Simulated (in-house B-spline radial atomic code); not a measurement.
Ionising Th⁸⁺ with different functionals

Computed with an all-electron radial atomic-structure program (B-spline basis): scalar-relativistic (spin-free X2C) Hamiltonian, Fermi nucleus of rms radius 5.7848 fm, spin-polarised at highest spin, spherical fractional occupations for the functionals, the average over the highest-spin determinants for Hartree-Fock. The ionisation energy is the difference of two self-consistent energies, [Xe] 4f14 5d10 6s2 6p2 → [Xe] 4f14 5d10 6s2 6p1, without Breit or QED terms; ε is the level of the shell that loses the electron (its least bound occupied spin orbital). There is no spin-orbit coupling in this Hamiltonian.

Hybrids are left out here: with spherical fractional occupations of an open shell their exact exchange keeps a self-interaction that integer-occupation calculations don't have.

| method | rung | ΔSCF (eV) | -ε(6p) (eV) |
| --- | --- | --- | --- |
| Hartree-Fock | Hartree-Fock | 112.43 | 112.69 |
| LDA VWN5 | LDA | 113.76 | 107.17 |
| LDA PW92 | LDA | 113.75 | 107.16 |
| LDA exchange-only | LDA | 112.38 | 105.83 |
| PBE | GGA | 113.34 | 106.85 |
| PBEsol | GGA | ? | ? |
| BLYP | GGA | ? | ? |
| RPBE | GGA | 113.23 | 106.78 |
| PW91 | GGA | 113.48 | 106.97 |
| BP86 | GGA | 113.52 | 107.00 |
| AM05 | GGA | 113.49 | 106.98 |
| OLYP | GGA | 113.49 | 107.07 |
| TPSS | meta-GGA | 113.19 | 106.79 |
| SCAN | meta-GGA | 113.60 | 107.39 |
| r2SCAN | meta-GGA | 113.50 | 107.21 |
| revTPSS | meta-GGA | 113.23 | 106.86 |

What does BLYP give?

ΔSCF 113.28 eV, and -ε(6p) = 106.69 eV.

What does PBEsol give?

ΔSCF 113.47 eV, and -ε(6p) = 106.97 eV.

How do they compare with the NIST value?

NIST lists 118 eV ± 2.2 (tabulated theory, ground level to ground level). Errors run from -5.62 to -4.24 eV. The correlated functionals all miss on the same side by more than they spread, so the cause is common to them (spin-orbit coupling, Breit-QED terms, multiplet and fine-structure energies, or a listed next ion that isn't the cheapest removal here) and closeness doesn't rank the functionals. Hartree-Fock also lacks correlation.

Cost: 16 timed runs behind this took 0.28 to 0.51 s of wall time each (median 0.29 s), on one thread (processor not recorded).
